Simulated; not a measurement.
Species: CH2O2Si, SMILES `O=C[Si]O` (charge 0, multiplicity 1).

Give a relaxed geometry from PBE0-D3(BJ)/def2-TZVP run with an electronic-structure code.

This is not unique; one that fits is the end point of this relaxation (other conformers can exist; outside a Z-matrix the atoms follow the SMILES, hydrogens last).
Z-matrix (Å, degrees):
```
C
O 1 1.2308
H 1 1.1067 2 119.46
Si 1 1.9173 3 155.65 2 178.29
O 4 1.6574 1 100.30 3 -83.71
H 5 0.9592 4 122.94 1 8.14
```
